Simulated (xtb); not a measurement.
Cl4Sn, charge +2, singlet, at a GFN2-xTB geometry of the parent state (such geometries of metal compounds can be far from the true shape) (a state made from the parent by changing its charge); GFN1-xTB in xtb 6.7.1.

Here is a job for xtb.
```
$ xtb mol.xyz --gfn 1 --chrg 2 --uhf 0 --json

# file mol.xyz
5

Cl    -1.80032643    -0.84416493    -1.18851803
Sn     0.00000000     0.00000000    -0.00000000
Cl    -0.31676548     2.26357933     0.37713794
Cl     1.94528107    -0.31513236    -1.21775939
Cl     0.17181084    -1.10428204     2.02913947
```

Write the output that xtb gives for this input, abridged.


```
   ID    Z sym.   atoms
    1   17 Cl     1, 3-5
    2   50 Sn     2

           -------------------------------------------------
          |                Calculation Setup                |
           -------------------------------------------------

           -------------------------------------------------
          |                 G F N 1 - x T B                 |
           -------------------------------------------------

          ...................................................
          :                      SETUP                      :
          :.................................................:
          :  # basis functions                  50          :
          :  # atomic orbitals                  45          :
          :  # shells                           15          :
          :  # electrons                        30          :
          :  # halogen bonds                     0          :
          :  max. iterations                   250          :
          :  Hamiltonian                  GFN1-xTB          :
          :  restarted?                      false          :
          :  GBSA solvation                  false          :
          :  PC potential                    false          :
          :  electronic temp.          300.0000000     K    :
          :  accuracy                    1.0000000          :
          :  -> integral cutoff          0.2500000E+02      :
          :  -> integral neglect         0.1000000E-07      :
          :  -> SCF convergence          0.1000000E-05 Eh   :
          :  -> wf. convergence          0.2000000E-04 e    :
          :  Broyden damping             0.4000000          :
          :  net charge                          2          :
          :  unpaired electrons                  0          :
          ...................................................

 iter      E             dE          RMSdq      gap      omega  full diag
   1    -17.8408747 -0.178409E+02  0.937E+00    0.00       0.0  T
   2    -18.3269012 -0.486027E+00  0.323E+00    0.00       1.0  T
   3    -18.3423497 -0.154485E-01  0.145E+00    0.00       1.0  T
   4    -18.3424392 -0.895598E-04  0.643E-02    0.00       1.0  T
   5    -18.3424480 -0.879295E-05  0.550E-03    0.00       8.1  T
   6    -18.3424465  0.150100E-05  0.165E-02    0.00       2.7  T
   7    -18.3424481 -0.158801E-05  0.199E-03    0.00      22.5  T
   8    -18.3424481  0.263930E-07  0.240E-03    0.00      18.6  T
[...]
         :: total energy             -18.330062011821 Eh    ::
[...]
        23                         -0.4511196             -12.2756
        24                         -0.4511196             -12.2756
        25                         -0.4511196             -12.2756
        26                         -0.4494546             -12.2303
       ...                                ...                  ...
        45                          0.2770040               7.5377
      -------------------------------------------------------------
                  HL-Gap            0.0000000 Eh            0.0000 eV
             Fermi-level           -0.8253867 Eh          -22.4599 eV

  Mulliken/CM5 charges         n(s)   n(p)   n(d)
     1Cl    0.43702  0.43075   1.962  4.609 -0.008
     2Sn    0.25193  0.27701   1.913  1.254  0.580
     3Cl    0.43702  0.43075   1.962  4.609 -0.008
     4Cl    0.43702  0.43075   1.962  4.609 -0.008
     5Cl    0.43702  0.43075   1.962  4.609 -0.008

Wiberg/Mayer (AO) data.
largest (>0.10) Wiberg bond orders for each atom

 ---------------------------------------------------------------------------
     #   Z sym  total        # sym  WBO       # sym  WBO       # sym  WBO
 ---------------------------------------------------------------------------
     1  17 Cl   1.419 --     2 Sn   0.812     4 Cl   0.203     5 Cl   0.203
                             3 Cl   0.203
     2  50 Sn   3.247 --     3 Cl   0.812     1 Cl   0.812     5 Cl   0.812
                             4 Cl   0.812
     3  17 Cl   1.419 --     2 Sn   0.812     4 Cl   0.203     5 Cl   0.203
                             1 Cl   0.203
     4  17 Cl   1.419 --     2 Sn   0.812     5 Cl   0.203     1 Cl   0.203
                             3 Cl   0.203
     5  17 Cl   1.419 --     2 Sn   0.812     4 Cl   0.203     1 Cl   0.203
                             3 Cl   0.203
 ---------------------------------------------------------------------------

Topologies differ in total number of bonds
Writing topology from bond orders to xtbtopo.mol

 dipole moment from electron density (au)
     X       Y       Z
   0.0000  -0.0000  -0.0000  total (Debye):    0.000

           -------------------------------------------------
          | TOTAL ENERGY              -18.330062011821 Eh   |
          | GRADIENT NORM               0.012951097848 Eh/α |
          | HOMO-LUMO GAP               0.000000052905 eV   |
           -------------------------------------------------

normal termination of xtb
```
